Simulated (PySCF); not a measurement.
## Computed spin Hamiltonian

Compound: C6H11NO (charge +1 and doublet state).
Structure used (GFN2-xTB), in Å, numbered top down from 1:
```
atom  x, y, z in Å
C1    -2.053    1.200    0.166
C2    -1.069    0.195   -0.266
C3    -1.485   -1.224   -0.290
C4     0.237    0.599   -0.578
C5     1.253   -0.299   -1.246
N6     2.406   -0.408   -0.356
C7     2.228    0.108    0.836
O8     1.171    0.681    1.106
H9    -2.509    0.902    1.112
H10   -2.879    1.242   -0.551
H11   -1.623    2.191    0.267
H12   -2.512   -1.334    0.043
H13   -0.843   -1.827    0.355
H14   -1.407   -1.646   -1.294
H15    0.382    1.661   -0.743
H16    1.573    0.141   -2.195
H17    0.853   -1.299   -1.434
H18    3.238   -0.897   -0.652
H19    3.028    0.023    1.576
```

The hyperfine couplings belong to this conformer and change with its torsions.

The species is `C[C+](C)[CH]CNC=O` [radical] (charge +1).

Theory: PySCF 2.14.0, UKS B3LYP, pcH-1 on C H N O, non-relativistic, mean-field spin-orbit, GIAO. One conformer (not necessarily the lowest) at the GFN2-xTB geometry, without solvent, vibrations or thermal averaging. The geometry wasn't refined by DFT: couplings that depend on bond lengths, twists or pyramidal angles can differ widely from those at the functional's own minimum, by a factor of two or more for some ions and for spin on atoms past the first row. The frame is twisted about the C2–C4 bond at this geometry (dihedral C3–C2–C4–C5 = 14°); couplings at other torsion angles weren't computed. The SCF solution wasn't tested for stability.

```
g1, g2, g3                      : 2.00205, 2.00243, 2.00356
g_iso                           : 2.00268
Form of g                       : rhombic: the two nearest values differ by 25 % of g3 − g1
⟨S²⟩                            : 0.7548 (exact 0.7500)
HOMO–LUMO gap, α and β orbitals : 5.61, 4.49 eV
```

Isotropic coupling and dipolar principal values T1 to T3, in MHz; ρ(0) is the spin density at the nucleus:

| atom | isotope | a_iso | T1 | T2 | T3 | Mulliken spin population | ρ(0) (bohr⁻³) |
| --- | --- | --- | --- | --- | --- | --- | --- |
| C1 | 13C | -20.5 | -3.0 | -0.2 | 3.2 | -0.04 | -0.0182 |
| C2 | 13C | 42.9 | -48.8 | -47.3 | 96.2 | 0.56 | 0.0381 |
| C3 | 13C | -18.2 | -2.9 | -0.1 | 2.9 | -0.04 | -0.0162 |
| C4 | 13C | 44.3 | -18.9 | -14.9 | 33.8 | 0.17 | 0.0394 |
| C5 | 13C | -3.3 | -0.7 | -0.2 | 0.9 | -0.01 | -0.0030 |
| N6 | 14N | -3.1 | -2.0 | -0.6 | 2.6 | 0.01 | -0.0097 |
| C7 | 13C | -15.9 | -3.8 | -1.3 | 5.1 | -0.02 | -0.0142 |
| O8 | 17O | -96.6 | -78.0 | 36.3 | 41.7 | 0.21 | 0.1594 |
| H9 | 1H | 74.0 | -3.9 | -2.7 | 6.6 | 0.03 | 0.0165 |
| H10 | 1H | 103.7 | -4.5 | -2.5 | 7.0 | 0.04 | 0.0232 |
| H11 | 1H | 2.3 | -3.3 | -2.7 | 6.0 | 0.00 | 0.0005 |
| H12 | 1H | 0.2 | -3.0 | -2.5 | 5.4 | 0.00 | 0.0001 |
| H13 | 1H | 76.8 | -4.7 | -1.5 | 6.2 | 0.03 | 0.0172 |
| H14 | 1H | 75.6 | -4.3 | -2.6 | 6.9 | 0.03 | 0.0169 |
| H15 | 1H | 0.4 | -11.2 | -3.0 | 14.2 | 0.00 | 0.0001 |
| H16 | 1H | 9.7 | -2.9 | -1.7 | 4.5 | 0.00 | 0.0022 |
| H17 | 1H | 0.1 | -3.1 | -2.1 | 5.3 | 0.00 | 0.0000 |
| H18 | 1H | -2.6 | -2.4 | -0.9 | 3.3 | 0.00 | -0.0006 |
| H19 | 1H | 58.3 | -2.5 | -1.4 | 3.9 | 0.03 | 0.0130 |

The largest Mulliken spin populations are on C2 (+0.56), O8 (+0.21) and C4 (+0.17). Three atoms exceed +0.15. The angles at C2 add up to 359.9°, so it is planar.

C4, the radical centre as drawn in `C[C+](C)[CH]CNC=O`, holds a spin population of +0.17 out of 1.

Under fast tumbling the dipolar parts average out, and these isotropic splittings remain: 3 × 1H (H9/H10/H11, I = 1/2, 4 lines) with 2.14 mT, 1 × 1H (H19, I = 1/2, 2 lines) with 2.08 mT, 3 × 1H (H12/H13/H14, I = 1/2, 4 lines) with 1.82 mT, 2 × 1H (H16/H17, I = 1/2, 3 lines) with 0.17 mT, 1 × 14N (N6, I = 1, 3 lines) with 0.11 mT and 1 × 1H (H18, I = 1/2, 2 lines) with 0.09 mT.

Means are taken over nuclei equivalent by connectivity, which assumes that they swap fast. C1 and C3, with what hangs on them, aren't averaged: C2 is flat or nearly so (angle sum 360°), and its turn about the short C2–C4 bond (1.40 Å) is taken as slow. The three 1H nuclei of mean +60.0 MHz run from 2.3 to 103.7 MHz in the frozen geometry. The three 1H nuclei of mean +50.9 MHz run from 0.2 to 76.8 MHz in the frozen geometry. The 1H value of +4.9 MHz is a mean of couplings from 0.1 to 9.7 MHz in this one geometry, not an average over conformers.

The 13C coupling of C4 (44.3 MHz) shows only in satellite lines or after enrichment, since that isotope makes up about 1.07 % of natural carbon.

The 17O coupling of O8 (-96.6 MHz) shows only in satellite lines or after enrichment, since that isotope makes up about 0.038 % of natural oxygen.

Examples of negative spin density at the nucleus (bohr⁻³): C1 (-0.0182), C3 (-0.0162) and C7 (-0.0142).

The run took 1.8 min (with the writing of density and orbital grids) on Intel Xeon Platinum 8259CL at 2.50 GHz, one thread, no GPU, shared host with 96 logical CPUs at a one-minute load of 25, and the process peaked at 0.97 GiB of memory.
